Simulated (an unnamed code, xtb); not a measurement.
C5H4FOS+: which of two isomers lies lower

Structure a is `Oc1cc(F)cc[s+]1`, a singlet and structure b is `Oc1cc[s+]c(F)c1`, a singlet. Both are isolated ions in the gas phase, relaxed with PBE-D3(BJ)/def2-SVP; the shapes shown needn't be the lowest conformers.

a (Å):

```yaml
atoms:
  - { symbol: C, position_ang: [-0.1375, -1.0909, -2.0974] }
  - { symbol: C, position_ang: [-0.4835, 0.2586, -2.2464] }
  - { symbol: C, position_ang: [-0.3544, 1.1869, -1.2121] }
  - { symbol: C, position_ang: [0.1318, 0.8904, 0.0905] }
  - { symbol: C, position_ang: [0.5237, -0.3785, 0.4367] }
  - { symbol: F, position_ang: [-0.7064, 2.4286, -1.4536] }
  - { symbol: O, position_ang: [-0.2939, -1.8953, -3.1311] }
  - { symbol: S, position_ang: [0.4895, -1.7476, -0.6053] }
  - { symbol: H, position_ang: [-0.0339, -2.8273, -2.9637] }
  - { symbol: H, position_ang: [-0.8714, 0.5851, -3.2239] }
  - { symbol: H, position_ang: [0.1907, 1.7046, 0.8290] }
  - { symbol: H, position_ang: [0.9027, -0.6245, 1.4423] }
```

b (Å):

```yaml
atoms:
  - { symbol: C, position_ang: [-0.3434, -0.9985, -1.1383] }
  - { symbol: C, position_ang: [-1.3097, -0.0672, -1.6298] }
  - { symbol: C, position_ang: [-1.0501, 1.2730, -1.7660] }
  - { symbol: C, position_ang: [1.3805, 0.7215, -0.8318] }
  - { symbol: C, position_ang: [0.9607, -0.5925, -0.7554] }
  - { symbol: F, position_ang: [2.5949, 1.0559, -0.4678] }
  - { symbol: O, position_ang: [-0.7471, -2.2529, -1.0663] }
  - { symbol: S, position_ang: [0.4315, 2.0632, -1.3865] }
  - { symbol: H, position_ang: [-0.0541, -2.8572, -0.7243] }
  - { symbol: H, position_ang: [-2.3008, -0.4574, -1.9070] }
  - { symbol: H, position_ang: [-1.8127, 1.9718, -2.1477] }
  - { symbol: H, position_ang: [1.6939, -1.3242, -0.3780] }
```

Quicker runs give these differences E(b) − E(a): GFN2-xTB +0.19 kcal/mol; HF/STO-3G −3.30 kcal/mol (at GFN2-xTB geometries); r2SCAN-D4/def2-SVP +0.12 kcal/mol (at GFN2-xTB geometries).

**Question.** Estimate which is lower in electronic energy at CCSD(T)/def2-SVP + ΔMP2/def2-TZVPP, and by roughly how much.

**Answer.** Too close to call at this level: CCSD(T)/def2-SVP + ΔMP2/def2-TZVPP gives E(b) − E(a) = −0.52 kcal/mol.

The same difference at several levels:

| level | geometry | E(b) − E(a) (kcal/mol) | departure from the last row (kcal/mol) | job, with rough time for the two |
| --- | --- | --- | --- | --- |
| GFN2-xTB | GFN2-xTB | +0.19 | +0.72 | optimisation |
| HF/STO-3G | GFN2-xTB | −3.30 | −2.78 | single point, 0.4 s |
| r2SCAN-D4/def2-SVP | GFN2-xTB | +0.12 | +0.64 | single point, 4.2 s |
| PBE-D3(BJ)/def2-SVP | PBE-D3(BJ)/def2-SVP | −0.14 | +0.39 | optimisation, 17 s |
| HF/def2-SVP | PBE-D3(BJ)/def2-SVP | −0.52 | +0.01 | part of the CCSD(T) run |
| MP2/def2-SVP | PBE-D3(BJ)/def2-SVP | 0.00 | +0.52 | part of the CCSD(T) run |
| CCSD(T)/def2-SVP | PBE-D3(BJ)/def2-SVP | −0.47 | +0.06 | single point |
| CCSD(T)/def2-SVP + ΔMP2/def2-TZVPP | PBE-D3(BJ)/def2-SVP | −0.52 |  | single point, 71 s |

As drawn, both hold the same kinds of bond in the same numbers.

The largest departure from CCSD(T)/def2-SVP + ΔMP2/def2-TZVPP is that of HF/STO-3G, 2.78 kcal/mol. The last row adds to CCSD(T) the change of the MP2 difference between the two basis sets, here −0.06 kcal/mol.

With thermal terms from frequencies at re-optimised GFN2-xTB minima (ideal gas, soft modes damped towards free rotors, one conformer each, 298.15 K, 1 atm): the zero-point term adds +0.24 kcal/mol; ΔH is −0.32 and ΔG −0.26 kcal/mol.

The correlated steps freeze 12 core orbitals. Codes used: unnamed code, xtb 6.7.1; the last row on 4 threads of Arm Neoverse V1 on a shared host.

Wall times with 12 atoms in the input: unnamed code (10 runs), 0.2 to 27 s each. They ran on 4 threads of Arm Neoverse V1. The times give a sense of scale. The machines were shared, and the unnamed code was a development build.
